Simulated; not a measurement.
The numbers below are computed, except where a source is named.
Excited configurations of the dubnium ion Db+: one electron is placed in a higher orbital outside [Rn] 5f14 6d2 7s1. The ground configuration is [Rn] 5f14 6d2 7s2. Level of theory: scalar-relativistic Kohn-Sham, PBEsol, spin-polarised, spherical densities, finite nucleus; open shells are filled with parallel spins first (spin-orbit coupling, left out, can overturn this in heavy ions); Fermi nuclear charge, rms radius 5.96 fm (estimated from 0.836 A^(1/3) + 0.57 fm) (a radial shooting solver on a logarithmic mesh with Libxc functionals). Excitation = E - E(ground); binding = E(ion) - E, where the ion is the core of charge +2; n* = 2/sqrt(2 binding) in atomic units, and the quantum defect is n - n*.

outer orbital,excitation (eV),binding (eV),quantum defect,<r> (bohr)
6f,12.252,3.765,2.198,7.817
7p,5.407,10.610,4.735,3.879
7d,10.737,5.279,3.789,6.653
7f,13.404,2.612,2.436,13.36

The Delta-SCF ionisation energy is 16.017 eV (NIST Atomic Spectra Database: 14 eV, theoretical). Self-interaction in the functional shifts the binding energies and quantum defects, so they are the method's values and not measured ones. Open shells are spherical and high-spin; term and fine-structure splittings are not resolved. Spin-orbit splitting is averaged out at the scalar-relativistic level.

Cost: 6 timed runs behind this needed 0.36 to 0.42 s of wall time each (median 0.37 s), on one thread (processor not recorded).
